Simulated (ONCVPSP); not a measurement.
How hard is this Fm ONCV potential?

ONCVPSP 4.0.1 input, shortened (lines: element, Z, core and valence counts, functional; n l f; lmax; l rc ep ncon nbas qcut; lloc lpopt rc5 dvloc0; l nproj debl; icmod fcfact rcfact), PBE, scalar-relativistic:

```
  Fm 100.00   13    4        4      upf
    1    0    2.00
    2    0    2.00
    2    1    6.00
    3    0    2.00
    3    1    6.00
    3    2   10.00
    4    0    2.00
    4    1    6.00
    4    2   10.00
    4    3   14.00
    5    0    2.00
    5    1    6.00
    5    2   10.00
    5    3   12.00
    6    0    2.00
    6    1    6.00
    7    0    2.00
    3
    0    2.35    0.00    4    7    4.90
    1    2.60    0.00    4    8    4.90
    2    2.30    0.03    4    9    4.10
    3    0.90    0.00    4    9   11.80
    4    5    0.85    2.00
    0    2    1.50
    1    1    0.60
    2    2    0.90
    3    3    2.90
    1    0.35    0.00
```

In the d channel the program set the typed energies aside and used 0.050, 0.950 Ha.

Q: For each optimised wave give the share of its norm inside rc, the residual kinetic energy above qcut (Ha) and the cutoffs (Ha) for errors of 10, 1, 0.1 and 0.01 mHa per electron.

A:

```
         wave  norm inside rc  residual KE  10 mHa  1 mHa  0.1 mHa  0.01 mHa
           6s           0.987      6.2e-06     3.4    6.8      9.7      11.8
           7s           0.111      2.8e-05     2.8    7.7     10.7      18.1
           6p           0.945      7.3e-08     5.2    6.9      8.3       9.4
d projector 1           0.423      3.5e-05     4.7    6.4      7.8      10.8
d projector 2           0.257      1.9e-04     5.4    7.2      9.5      19.1
           5f           0.396      9.3e-03    69.4  271.6    425.9     542.9
f projector 2           0.113      6.3e-03    66.5   84.5    202.0     496.8
f projector 3           0.059      8.8e-03    68.8   84.5    212.0     429.4
```

The occupied waves need 272 Ha and 426 Ha for 1 and 0.1 mHa. Note: ghosts flagged at negative energy: s at -449.8 eV, p at -276.9 eV, d at -29.6 eV; GHOST(+) flagged for f at 425.8 eV. A true bound ghost makes a file unfit for plane-wave use.

Timing: the ONCVPSP run behind this took 6.7 s on one thread (processor not recorded).
